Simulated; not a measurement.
Reaction (formal exchange of groups at a B–C bond): `C=C(O)B([SiH3])Cl` + ethane → `CB([SiH3])Cl` + `C=C(C)O`

Gas-phase electronic energies from the program, PBE0-D4/def2-TZVP geometries. CBS: MP2 limit from def2 TZ/QZ plus the TZ coupled-cluster correction, frozen cores. This one scheme is used for every species. Functionals use def2-TZVPP. B3LYP here is the variant with VWN-RPA as its local correlation; programs differ in this. Each species was taken in one conformer, which may not be the lowest.

| level | ΔE (kJ/mol) | difference from CCSD(T)/CBS |
| --- | --- | --- |
| PBE-D4 | -12.1 | -0.1 |
| r2SCAN-D4 | -15.5 | -3.5 |
| PBE0-D4 | -15.2 | -3.2 |
| B3LYP-D4 | -10.6 | 1.4 |
| ωB97X-V | -16.0 | -4.0 |
| ωB97M-V | -15.9 | -3.9 |
| PBE | -14.4 | -2.4 |
| r2SCAN | -16.3 | -4.3 |
| PBE0 | -17.3 | -5.3 |
| HF/def2-TZVPP | -19.1 | -7.1 |
| SCS-MP2/def2-TZVPP | -10.4 | 1.6 |
| CCSD/def2-TZVPP | -13.5 | -1.5 |
| CCSD(T)/def2-TZVPP | -11.0 | 1.0 |
| HF/def2-QZVPP | -19.5 | -7.5 |
| HF/CBS(def2) | -19.5 | -7.5 |
| CCSD/CBS(def2) | -14.5 | -2.5 |
| CCSD(T)/CBS | -12.0 | 0 |

Largest T1 diagnostic among the species: 0.014.

In def2-TZVPP, CCSD(T) changes the Hartree–Fock value by +8.1 kJ/mol (the triples alone add +2.5 kJ/mol) and MP2 changes it by +7.4 kJ/mol. The D4 term adds +3.6 kJ/mol with B3LYP and +2.1 kJ/mol with PBE0; it sums over pairs of atoms, weighted by their polarisabilities, and B3LYP, whose exchange is more repulsive, gets the larger term.

CCSD(T)/CBS has its own doubt, a few kJ/mol and more with outer-core shells, so smaller differences from it don't rank the levels.

Wall times of runs on species here (8 to 12 atoms): PBE-D4/def2-TZVPP single point (4 runs), 0.75 to 4.9 s each on 2 to 4 threads; B97M-V/def2-TZVPP single point (3 runs), 1.8 to 13 s each on 2 to 4 threads; PBE0-D4/def2-TZVP relaxation (4 runs), 2.7 s to 4.2 min each on 2 to 4 threads; CCSD(T)/def2-QZVPP single point, 4.8 min on 2 threads. They ran on Arm Neoverse V1 or Arm Neoverse V2 (where recorded). Some hosts were shared, and the program was a development build.
